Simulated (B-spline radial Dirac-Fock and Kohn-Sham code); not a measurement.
# Th⁺: photoemission with 338 eV photons

System: the Th⁺ ion in the configuration 1s2 2s2 2p6 3s2 3p6 3d10 4s2 4p6 4d10 4f14 5s2 5p6 5d10 6s2 6p6 6d1 7s2.

Model: Dirac-Hartree-Slater photoionisation with all multipoles and Dirac-Fock thresholds. Program: a radial atomic solver. The asymmetry parameter β is from the dipole term alone. Kinetic energies are from the vacuum level. Open shells are spread statistically over j, without multiplet splitting.

```tsv
subshell	electrons	binding (eV)	kinetic (eV)	σ (kb)	β
5s	2	315.4	22.62	52.2	0.66
5p1/2	2	252.7	85.32	59.3	0.38
5p3/2	4	206.4	131.6	190	-0.27
5d3/2	4	111.3	226.7	80.8	-0.80
5d5/2	6	104.4	233.6	142	-0.49
6s	2	61.77	276.2	18.0	1.30
6p1/2	2	41.37	296.6	11.6	0.02
6p3/2	4	33.07	304.9	40.9	0.30
6d3/2	0.4	12.49	325.5	1.17	-0.52
6d5/2	0.6	12.08	325.9	1.97	-0.08
7s	2	11.32	326.7	2.97	1.38
```

Branching ratios of the spin-orbit partners (statistical value in brackets): 5p 3.21 (2.00), 5d 1.76 (1.50), 6p 3.52 (2.00), 6d 1.68 (1.50).

Run: 7.0 s of CPU time on 1 thread of Intel(R) Xeon(R) Platinum 8559C (shared host), peak memory 0.50 GiB.

Values without a named source are computed, but for edge energies of neutral atoms, which are taken from tables.
